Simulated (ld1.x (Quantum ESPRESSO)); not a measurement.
PBE PAW dataset for At, fully relativistic all-electron reference.

ld1.x (Quantum ESPRESSO) 7.5 input, shortened:

```
&input
   title='At', zed=85., rel=2, dft='PBE', iswitch=3,
   config='[Xe] 4f14 5d10 6s2 6p5', rel_dist='average'
 /
 &inputp
   pseudotype=3, lpaw=.true., tm=.true., lloc=-1, rcloc=1.65,
   nlcc=.true., new_core_ps=.true., rcore=0.85,
   which_augfun='GAUSS', rmatch_augfun=1.15
 /
6
6S  1  0   2.00   0.00  1.20  1.65  0.0
6S  1  0   0.00  -0.95  1.20  1.65  0.0
6P  2  1   5.00   0.00  1.70  2.35  0.0
6P  2  1   0.00   1.25  1.70  2.35  0.0
5D  3  2  10.00   0.00  1.60  2.05  0.0
5D  3  2   0.00   2.20  1.60  2.05  0.0
 &test
   configts(1)='5d10 6s2 6p5'
 /
```

Open shells are filled in proportion to 2j + 1 (rel_dist='average').

Poles of the logarithmic derivatives, all-electron (AE) and pseudo (PS). s: poles at -0.5 (AE) and -0.5 (PS) Ry. p1/2: poles at 0.9 (AE) and 0.9, 3.8 (PS) Ry. p3/2: poles at 1.7 (AE) and 1.6, 2.4 (PS) Ry. d3/2: poles at -3.0, 4.2 (AE) and -3.0, 4.1 (PS) Ry. d5/2: poles at -2.7, 4.4 (AE) and -2.7, 4.3 (PS) Ry. Test radius 2.56 bohr.

* Largest excitation error: -5.6 meV (all-electron minus pseudo) for 5d10 6s2 6p1, out of 7 test configurations

The ghost test of this file was not conclusive.

Time and hardware: the calculation behind this took 2.5 s of wall time on one thread (processor not recorded).
